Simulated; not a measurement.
Reactions of CH₇BGeSe, SMILES `C[Se][BH][GeH3]`.

Program: an electronic-structure code. Geometries: PBE0-D4/def2-TZVP. ΔE: electronic, gas phase. CCSD(T)/CBS adds triple-zeta CCSD(T) − MP2 to the extrapolated MP2 energy (def2 sets, frozen cores). This one scheme is used for every species. Functionals use def2-TZVPP. B3LYP here is the variant with VWN-RPA as its local correlation; programs differ in this. def2 core potentials past Kr. For Ga, Ge, In, Se outer-core shells are correlated without core-valence functions, which leaves a few kJ/mol of doubt a bond. Scalar relativity is left out up to krypton. One conformer a species, not always the lowest.

| reaction | B3LYP-D4 (kJ/mol) | CCSD(T)/CBS(def2) (kJ/mol) |
| --- | --- | --- |
| `C[Se][BH][GeH3]` + `O[BH][AlH2]` → `C[Se][BH][AlH2]` + `O[BH][GeH3]` | -11 | -10 |
| `C[Se][BH][GeH3]` + H–F → `C[Se]BF` + GeH₄ | -128 | -111 |
| `C[Se][BH][GeH3]` + HCl → `C[Se]BCl` + GeH₄ | -82 | -74 |
| `C[Se][BH][GeH3]` + `[NH2][InH][Cl]` → `C[Se][InH][Cl]` + `N[BH][GeH3]` | -147 | -134 |
| `C[Se][BH][GeH3]` + H₂ → `B[Se]C` + GeH₄ | -21 | -15 |
| `C[Se][BH][GeH3]` + `C[CH2][GaH][Cl]` → `C[Se][GaH][Cl]` + `CC[BH][GeH3]` | -21 | -12 |
| `C[Se][BH][GeH3]` + `C[BH][AlH][F]` → `C[B]([GeH3])[AlH][F]` + `B[Se]C` | 0 | 1 |
| `C[Se][BH][GeH3]` + CH₄ → `CB[Se]C` + GeH₄ | 3 | 7 |
| `C[Se][BH][GeH3]` + `BOC[SiH3]` → `BO[CH2][GeH3]` + `C[Se]B[SiH3]` | 17 | 18 |
| `C[Se][BH][GeH3]` + ethane → `CC[BH][GeH3]` + `C[SeH]` | 107 | 112 |

Largest T1 diagnostic: 0.014, for `[NH2][InH][Cl]`.

Wall-clock times of runs on species here (2 to 13 atoms): PBE0-D4/def2-TZVPP single point (26 runs), 0.05 to 6 s each on 2 to 4 threads; PBE0-D4/def2-TZVP vibrational analysis (23 runs), 0.15 s to 4.2 min each on 2 to 4 threads, plus one NVIDIA H100 GPU for one of the runs. They ran on various AMD EPYC, Arm Neoverse and Intel Xeon processors (where recorded). Some hosts and some GPUs were shared with other jobs. The program was a development build.
